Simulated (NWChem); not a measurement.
```tsv
	SMILES	formula	geometry optimised at
A	Br[TeH]	HTeBr	PBE0/def2-SVP
B	[BH2][GeH3]	BGeH5	PBE0/def2-SVP
C	F[TeH]	HTeF	PBE0/def2-SVP
D	[AlH2][GeH3]	AlGeH5	PBE0/def2-SVP
```

Q: Rank by vertical ionisation energy (ΔSCF), lowest first, as NWChem gives it at PBE/def2-SVP; def2 core potentials past Kr.

A: A (8.54 eV), C (8.89 eV), D (9.51 eV), B (10.50 eV)
